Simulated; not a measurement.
Results of a calculation; reference values are marked as such.
Species: Cm. Configuration: [Rn] 5f7 6d1 7s2 (the NIST ground configuration). Level of theory: Dirac Kohn-Sham, Wu-Cohen GGA, spin-unpolarised, spherical densities, finite nucleus; open shells fill j = l - 1/2 first; Fermi nuclear charge, rms radius 5.8153 fm (a radial shooting solver on a logarithmic mesh with Libxc functionals).

Normalised radial functions P(r) = r R(r) (large component), r in bohr:

r	5f5/2	7s1/2	6d5/2
0.002325	0.0000	0.0370	0.0000
0.003227	0.0000	0.0413	0.0001
0.00448	0.0000	0.0434	0.0003
0.006268	0.0000	0.0411	0.0007
0.008702	0.0001	0.0317	0.0017
0.01208	0.0004	0.0131	0.0041
0.01677	0.0012	-0.0148	0.0092
0.02347	0.0037	-0.0464	0.0198
0.03257	0.0106	-0.0642	0.0388
0.04522	0.0286	-0.0471	0.0678
0.06277	0.0709	0.0132	0.1001
0.08784	0.1592	0.0809	0.1114
0.1219	0.2984	0.0704	0.0638
0.1693	0.4494	-0.0435	-0.0502
0.235	0.4900	-0.1245	-0.1508
0.3288	0.2625	-0.0058	-0.1005
0.4565	-0.2267	0.1672	0.1037
0.6337	-0.7409	0.0807	0.2436
0.8867	-0.9729	-0.2035	0.1068
1.231	-0.8493	-0.2448	-0.2182
1.709	-0.5618	0.0717	-0.4901
2.372	-0.2949	0.4467	-0.5762
3.319	-0.1222	0.5864	-0.5034
4.608	-0.0408	0.4520	-0.3537
6.397	-0.0095	0.2143	-0.1892
8.88	-0.0014	0.0626	-0.0773
12.43	-0.0001	0.0090	-0.0202
17.25	0.0000	0.0006	-0.0033

5f5/2: eigenvalue -6.895 eV, 1 radial node at r = 0.398 bohr, <r> = 1.22 bohr, 90 % of the charge inside 1.97 bohr. 7s1/2: eigenvalue -4.472 eV, 6 radial nodes at r = 0.0142, 0.0592, 0.152, 0.332, 0.699, 1.61 bohr, <r> = 3.82 bohr, 90 % of the charge inside 5.61 bohr. 6d5/2 (empty): eigenvalue -1.712 eV, 3 radial nodes at r = 0.149, 0.392, 0.997 bohr, <r> = 3.34 bohr, 90 % of the charge inside 5.42 bohr.

The calculation behind this took 0.22 s on one thread (processor not recorded).
